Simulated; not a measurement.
Consider the ligand exchange at the Nb–N bond: `[NH]=[Nb]([NH2])([OH])[F]` + dimethylamine → `C[N](C)[Nb](=[NH])([OH])[F]` + NH₃.

Isolated molecules relaxed with PBE0-D4/def2-TZVP; ΔE leaves out vibrations. CBS: MP2 limit from def2 TZ/QZ plus the TZ coupled-cluster correction, frozen cores. This one scheme is used for every species. DFT in def2-TZVPP. HSE06 is defined as in plane-wave codes. Elements past krypton have def2 core potentials. For Nb outer-core shells are correlated without core-valence functions, which leaves a few kJ/mol of doubt a bond. Each species was taken in one conformer, which may not be the lowest.

Q: Is it downhill or uphill in electronic energy at CCSD(T)/CBS, and by how much? (Best estimate.)

A: Computed: Downhill: ΔE = -21.6 kJ/mol.

Q: What do these levels give: PBE0-D4, HSE06-D4, BHLYP-D4, B2PLYP, PBE-QIDH, r2SCANh, BHLYP, CCSD(T)/def2-SVP, HF/def2-TZVPP, MP2/def2-TZVPP, CCSD(T)/def2-TZVPP, MP2/def2-QZVPP? (Estimate.)

A: The calculation gave: PBE0-D4 -13.5, HSE06-D4 -13.6, BHLYP-D4 -10.7, B2PLYP -14.9, PBE-QIDH -16.4, r2SCANh -13.5, BHLYP -3.5, CCSD(T)/def2-SVP -23.5, HF/def2-TZVPP 4.5, MP2/def2-TZVPP -29.1, CCSD(T)/def2-TZVPP -22.5, MP2/def2-QZVPP -28.7 kJ/mol.

Largest T1 diagnostic among the species: 0.020, so the coupled-cluster value is less sure than usual.

In def2-TZVPP, CCSD(T) changes the Hartree–Fock value by −27.0 kJ/mol (the triples alone add −5.8 kJ/mol) and MP2 changes it by −33.6 kJ/mol. From BLYP to BHLYP (50 % exact exchange), in def2-TZVPP and without D4, ΔE moves by +3.9 kJ/mol. The D4 term adds −7.8 kJ/mol with B3LYP and −4.9 kJ/mol with PBE0; it sums over pairs of atoms, weighted by their polarisabilities, and B3LYP, whose exchange is more repulsive, gets the larger term.

B3LYP here is the variant with VWN-RPA as its local correlation; programs differ in this.

Wall times of runs on species here (4 to 15 atoms): PBE0-D4/def2-TZVPP single point (4 runs), 0.46 to 16 s each on 2 to 4 threads, plus one NVIDIA H100 GPU for one of the runs; PBE0-D4/def2-TZVP vibrational analysis (3 runs), 7.5 s to 1.8 min each on 2 to 4 threads. The processor was AMD EPYC 7R13 (where recorded). Some hosts and some GPUs were shared, so the times are rough. The program was a development build.
